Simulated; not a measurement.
System: 1-methylcyclopenta-1,3-diene, C6H8, charge 0, multiplicity 1. SMILES: CC1=CC=CC1

Atoms: C1, C2, C3, C4, C5, C6, H7, H8, H9, H10, H11, H12, H13, H14. Bonds: C1-C2, C1-H7, C1-H8, C1-H9, C2-C3, C2-C6, C3-C4, C3-H10, C4-C5, C4-H11, C5-C6, C5-H12, C6-H13, C6-H14.

Optimised bond lengths (Å) and angles (degrees) at several levels: PBE/def2-TZVP with the program; r2SCAN/def2-TZVP with the program; B3LYP-D3(BJ)/def2-TZVP with the program.

| coordinate | PBE/def2-TZVP | r2SCAN/def2-TZVP | B3LYP-D3(BJ)/def2-TZVP |
|---|---|---|---|
| C1-C2 | 1.492 | (withheld) | 1.490 |
| C1-H7 | 1.099 | (withheld) | 1.090 |
| C1-H8 | 1.103 | (withheld) | 1.094 |
| C2-C3 | 1.358 | (withheld) | 1.346 |
| C2-C6 | 1.509 | (withheld) | 1.507 |
| C3-C4 | 1.463 | (withheld) | 1.464 |
| C3-H10 | 1.091 | (withheld) | 1.082 |
| C4-C5 | 1.354 | (withheld) | 1.343 |
| C2-C1-H7 | 111.2 | 111.2 | 111.2 |
| C2-C1-H8 | 111.7 | 111.5 | 111.5 |

Q: Fill in the missing entries.

A: 
- C1-C2, r2SCAN/def2-TZVP: 1.487
- C1-H7, r2SCAN/def2-TZVP: 1.091
- C1-H8, r2SCAN/def2-TZVP: 1.096
- C2-C3, r2SCAN/def2-TZVP: 1.350
- C2-C6, r2SCAN/def2-TZVP: 1.503
- C3-C4, r2SCAN/def2-TZVP: 1.460
- C3-H10, r2SCAN/def2-TZVP: 1.084
- C4-C5, r2SCAN/def2-TZVP: 1.347
